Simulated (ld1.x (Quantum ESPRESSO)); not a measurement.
Am RRKJ: all-electron and pseudo phase curves

* Element: Am
* Generator: ld1.x (Quantum ESPRESSO) 7.5
* Type: norm-conserving RRKJ (Kleinman–Bylander form)
* Functional: LDA (PZ)
* Relativity: scalar-relativistic
* Frozen core: [Xe] 4f14 5d10
* Valence charge: 17
* Reference configuration: 5f6 6s2 6p6 6d0 7s0 7p0 (charge +3)
* Partial waves: 6p (bound): rc 2.30 bohr; 6d (bound, empty): rc 2.50 bohr; 5f (bound): rc 1.50 bohr; 6s (bound): rc 2.25 bohr
* Local potential: the s channel
* Core correction: a·sin(br)/r model core inside 0.90 bohr
* rho0: 0.01

The phase is arctan(r·u′/u) with u = r·R(r), unwrapped; energies in Ry, scanned from -8 to 5 Ry. A pole is an energy at which the radial function vanishes at the test radius. The pseudo phase is shifted by a multiple of π to meet the all-electron one at the reference energy, and phase errors are pseudo minus all-electron; the curves can meet again beyond the range given. Levels narrower than the energy grid can be missing from the lists of poles.

For each channel, where are the poles, and over which energies does the pseudopotential scatter like the atom?

```json
{"channel": "s", "radius (bohr)": "2.69", "reference energy (Ry)": "-5.74", "poles, all-electron": "-5.64, 1.93", "poles, pseudo": "-5.64, -0.36", "unbroken range about the reference energy with phases within 0.05 rad": "below -3.4", "phase error 1 Ry above the reference energy (rad)": "-0.008"}
{"channel": "p", "radius (bohr)": "2.69", "reference energy (Ry)": "-3.60", "poles, all-electron": "-3.22, 4.27", "poles, pseudo": "-3.22, 2.56", "unbroken range about the reference energy with phases within 0.05 rad": "below -1.4", "phase error 1 Ry above the reference energy (rad)": "-0.007"}
{"channel": "d", "radius (bohr)": "2.69", "reference energy (Ry)": "-1.70", "poles, all-electron": "-0.39", "poles, pseudo": "-0.42", "unbroken range about the reference energy with phases within 0.05 rad": "below 1.4", "phase error 1 Ry above the reference energy (rad)": "-0.004"}
{"channel": "f", "radius (bohr)": "2.69", "reference energy (Ry)": "-2.19", "poles, all-electron": "-2.07, 3.27", "poles, pseudo": "-2.07, 2.99", "unbroken range about the reference energy with phases within 0.05 rad": "below -0.7", "phase error 1 Ry above the reference energy (rad)": "-0.021"}
```

Phases in the p channel:

| E (Ry) | all-electron | pseudo |
| --- | --- | --- |
| -8.00 | 1.407 | 1.406 |
| -7.76 | 1.402 | 1.402 |
| -7.52 | 1.397 | 1.397 |
| -7.28 | 1.392 | 1.392 |
| -7.04 | 1.387 | 1.386 |
| -6.80 | 1.380 | 1.380 |
| -6.56 | 1.373 | 1.372 |
| -6.32 | 1.365 | 1.364 |
| -6.08 | 1.356 | 1.355 |
| -5.84 | 1.344 | 1.343 |
| -5.60 | 1.331 | 1.329 |
| -5.36 | 1.314 | 1.312 |
| -5.12 | 1.292 | 1.290 |
| -4.88 | 1.261 | 1.258 |
| -4.64 | 1.215 | 1.211 |
| -4.40 | 1.133 | 1.128 |
| -4.16 | 0.946 | 0.937 |
| -3.92 | 0.232 | 0.217 |
| -3.68 | -1.091 | -1.092 |
| -3.44 | -1.451 | -1.452 |
| -3.20 | -1.577 | -1.579 |
| -2.96 | -1.644 | -1.648 |
| -2.72 | -1.689 | -1.695 |
| -2.48 | -1.725 | -1.734 |
| -2.24 | -1.756 | -1.769 |
| -2.00 | -1.788 | -1.805 |
| -1.76 | -1.820 | -1.845 |
| -1.52 | -1.857 | -1.894 |
| -1.28 | -1.900 | -1.956 |
| -1.04 | -1.954 | -2.043 |
| -0.80 | -2.026 | -2.176 |
| -0.56 | -2.127 | -2.402 |
| -0.32 | -2.280 | -2.808 |
| -0.08 | -2.524 | -3.406 |
| 0.16 | -2.912 | -3.906 |
| 0.40 | -3.407 | -4.192 |
| 0.64 | -3.825 | -4.354 |
| 0.88 | -4.094 | -4.455 |
| 1.12 | -4.260 | -4.523 |
| 1.36 | -4.367 | -4.573 |
| 1.60 | -4.442 | -4.612 |
| 1.84 | -4.497 | -4.643 |
| 2.08 | -4.538 | -4.669 |
| 2.32 | -4.571 | -4.692 |
| 2.56 | -4.598 | -4.713 |
| 2.80 | -4.621 | -4.732 |
| 3.04 | -4.641 | -4.750 |
| 3.28 | -4.658 | -4.769 |
| 3.52 | -4.673 | -4.787 |
| 3.76 | -4.687 | -4.807 |
| 4.00 | -4.699 | -4.829 |
| 4.24 | -4.711 | -4.853 |
| 4.48 | -4.722 | -4.882 |
| 4.72 | -4.733 | -4.918 |
| 4.96 | -4.744 | -4.965 |

Time and hardware: the run behind this took 5.6 s of wall time on one thread (processor not recorded).
